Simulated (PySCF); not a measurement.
Positional isomers: styrene trifluoromethyl. All species are isolated molecules in the gas phase. One relaxed conformer stands for each flexible species; it need not be the lowest. Strings in code marks are SMILES.

The T1 excitation (TDA) from two functionals at the same geometries (PBE0-D3(BJ)/def2-SVP), both in PySCF: PBE-D3(BJ)/def2-TZVP and PBE0-D3(BJ)/def2-TZVP. Excitations are Tamm–Dancoff values on a coarser integration grid. The basis has no diffuse functions, so Rydberg states are missing or too high.

| species | PBE-D3(BJ)/def2-TZVP (eV) |
|---|---|
| `C(F)(F)(c1cc(C=C)ccc1)F` (C–C–C–C torsion 180°) | 3.12 |
| `C=Cc1ccccc1C(F)(F)F` (C–C–C–C torsion 27°) | 3.23 |
| `FC(F)(F)/C=C/c1ccccc1` (C–C–C–C torsion 180°) | 3.09 |
| `FC(F)(F)/C=C\c1ccccc1` (C–C–C–C torsion 152°) | 3.20 |

Problem. What does PBE0-D3(BJ)/def2-TZVP give for each?

Solution. 
- `C(F)(F)(c1cc(C=C)ccc1)F` (C–C–C–C torsion 180°): 3.12
- `C=Cc1ccccc1C(F)(F)F` (C–C–C–C torsion 27°): 3.24
- `FC(F)(F)/C=C/c1ccccc1` (C–C–C–C torsion 180°): 3.11
- `FC(F)(F)/C=C\c1ccccc1` (C–C–C–C torsion 152°): 3.22
Over these rows, drawn at random from the members with no instability flagged (it was tested for open shells, ions and some series alone), PBE minus PBE0-D3(BJ): mean -0.01 eV, from -0.03 eV to 0.00 eV.
